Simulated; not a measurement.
`B[SiH2]CS[SiH3]` → `BC([SiH3])S[SiH3]`  (isomerisation)

Gas-phase electronic energies from the program, PBE0-D4/def2-TZVP geometries. CCSD(T)/CBS adds triple-zeta CCSD(T) − MP2 to the extrapolated MP2 energy (def2 sets, frozen cores). DFT in def2-TZVPP. Each species was taken in one conformer, which may not be the lowest.

Problem. Is it downhill or uphill in electronic energy at CCSD(T)/CBS, and by how much? (Best estimate.)

Solution. The program gave: Downhill: ΔE = -46.4 kJ/mol.

Problem. What do these levels give: r2SCAN-D4, PBE0-D4, r2SCAN, CCSD/def2-TZVPP, CCSD(T)/def2-TZVPP, HF/def2-QZVPP? (Best estimate.)

Solution. Computed: r2SCAN-D4 -48.2, PBE0-D4 -45.5, r2SCAN -47.6, CCSD/def2-TZVPP -42.9, CCSD(T)/def2-TZVPP -45.8, HF/def2-QZVPP -35.4 kJ/mol.

Largest T1 diagnostic among the species: 0.013.

The D4 term adds −5.5 kJ/mol with B3LYP and −2.8 kJ/mol with PBE0; it sums over pairs of atoms, weighted by their polarisabilities, and B3LYP, whose exchange is more repulsive, gets the larger term. In def2-TZVPP, CCSD(T) changes the Hartree–Fock value by −10.8 kJ/mol (the triples alone add −2.9 kJ/mol) and MP2 changes it by −19.0 kJ/mol.

B3LYP here is the variant with VWN-RPA as its local correlation; programs differ in this.

Wall times of runs on species here (14 atoms): PBE0-D4/def2-TZVPP single point (2 runs), 4.1 to 6.5 s each; MP2/def2-QZVPP single point (2 runs), 30 to 43 s each; PBE0-D4/def2-TZVP relaxation (2 runs), 66 to 84 s each; CCSD(T)/def2-TZVPP single point (2 runs), 13 to 17 min each. They ran on 4 threads of Arm Neoverse V1 or Arm Neoverse V2. The hosts were shared, and the program was a development build.
